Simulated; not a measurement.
All-electron atom: Rg in [Rn] 5f14 6d8 7s1 7d2 (a chosen configuration; the ground configuration is not known).

All-electron calculation, scalar-relativistic Kohn-Sham, Wu-Cohen GGA, spin-polarised, spherical densities, finite nucleus; open shells are filled with parallel spins first (spin-orbit coupling, left out, can overturn this in heavy ions); Fermi nuclear charge, rms radius 6.05 fm (estimated from 0.836 A^(1/3) + 0.57 fm). Program: a radial shooting solver on a logarithmic mesh with Libxc functionals.

Energy parts (eV):
total: -1245671.52
kinetic: 1635272.00
electron-nucleus: -3306782.76
Hartree: 444006.80
exchange-correlation: -18167.56

Orbitals (lengths in bohr, moments of r in powers of bohr; r(max) is where P^2 peaks):
| orbital | occ. | eigenvalue (eV) | r(max) | <r^2> | <1/r> | <r> |
|---|---|---|---|---|---|---|
| 1s up | 1 | -187479.6 | 0.005404 | 0.0001453 | 182.7 | 0.009983 |
| 1s down | 1 | -187479.6 | 0.005404 | 0.0001453 | 182.7 | 0.009983 |
| 2s up | 1 | -37997.50 | 0.03492 | 0.002114 | 43.15 | 0.04191 |
| 2s down | 1 | -37997.42 | 0.03492 | 0.002114 | 43.15 | 0.04191 |
| 2p up | 3 | -28747.63 | 0.03224 | 0.002181 | 30.99 | 0.04205 |
| 2p down | 3 | -28747.55 | 0.03224 | 0.002181 | 30.99 | 0.04205 |
| 3s up | 1 | -10160.81 | 0.1010 | 0.01375 | 15.41 | 0.1093 |
| 3s down | 1 | -10160.77 | 0.1010 | 0.01375 | 15.41 | 0.1093 |
| 3p up | 3 | -7689.670 | 0.1092 | 0.01639 | 12.12 | 0.1187 |
| 3p down | 3 | -7689.629 | 0.1092 | 0.01639 | 12.12 | 0.1187 |
| 3d up | 5 | -6157.494 | 0.09049 | 0.01399 | 10.92 | 0.1095 |
| 3d down | 5 | -6157.431 | 0.09049 | 0.01399 | 10.92 | 0.1095 |
| 4s up | 1 | -2889.728 | 0.2238 | 0.06145 | 6.739 | 0.2333 |
| 4s down | 1 | -2889.649 | 0.2238 | 0.06145 | 6.739 | 0.2333 |
| 4p up | 3 | -2089.831 | 0.2499 | 0.07745 | 5.502 | 0.2612 |
| 4p down | 3 | -2089.757 | 0.2499 | 0.07745 | 5.502 | 0.2612 |
| 4d up | 5 | -1506.795 | 0.2527 | 0.08357 | 4.924 | 0.2698 |
| 4d down | 5 | -1506.710 | 0.2527 | 0.08356 | 4.924 | 0.2698 |
| 4f up | 7 | -961.2267 | 0.2131 | 0.07577 | 4.566 | 0.2564 |
| 4f down | 7 | -961.1454 | 0.2131 | 0.07577 | 4.566 | 0.2564 |
| 5s up | 1 | -746.9321 | 0.4467 | 0.2380 | 3.188 | 0.4613 |
| 5s down | 1 | -746.7629 | 0.4467 | 0.2380 | 3.188 | 0.4613 |
| 5p up | 3 | -481.5026 | 0.5108 | 0.3188 | 2.613 | 0.5331 |
| 5p down | 3 | -481.3433 | 0.5108 | 0.3188 | 2.613 | 0.5331 |
| 5d up | 5 | -270.4028 | 0.5624 | 0.4114 | 2.228 | 0.6027 |
| 5d down | 5 | -270.2305 | 0.5624 | 0.4111 | 2.228 | 0.6026 |
| 6s up | 1 | -140.1342 | 0.8910 | 1.006 | 1.436 | 0.9505 |
| 6s down | 1 | -139.5242 | 0.8901 | 1.002 | 1.440 | 0.9484 |
| 5f up | 7 | -77.2484 | 0.6258 | 0.6212 | 1.779 | 0.7300 |
| 5f down | 7 | -76.9443 | 0.6256 | 0.6178 | 1.782 | 0.7284 |
| 6p up | 3 | -70.2967 | 1.084 | 1.593 | 1.101 | 1.193 |
| 6p down | 3 | -69.1853 | 1.081 | 1.579 | 1.107 | 1.187 |
| 6d up | 5 | -19.1494 | 1.419 | 3.314 | 0.7543 | 1.700 |
| 7s up | 1 | -18.8248 | 2.042 | 5.871 | 0.5550 | 2.291 |
| 6d down | 3 | -17.4714 | 1.410 | 3.297 | 0.7595 | 1.694 |
| 7s down | 0 | -17.0048 | 2.040 | 5.992 | 0.5510 | 2.311 |
| 7d up | 2 | -1.3446 | 6.052 | 54.31 | 0.1737 | 6.929 |

The highest occupied level is 7d up at -1.345 eV. The configuration is held as typed, so some empty levels lie below it. The spin density at the nucleus is 1840 e/bohr^3 (1s 5, 2s -4, 3s 3, 4s 4, 5s -0, 6s -81, 7s 1914). Spin moment in Bohr magnetons: 5. The electron density at the nucleus is 3.693e+07 e/bohr^3 (large components only). Summed over all electrons, <r^2> = 170.4 bohr^2, which gives a Langevin (diamagnetic) susceptibility term of -135 x 10^-6 cm^3/mol. The density falls to 0.001 e/bohr^3 at r = 5.19 bohr.

Time and hardware: the run behind this took 0.42 s of wall time on one thread (processor not recorded).
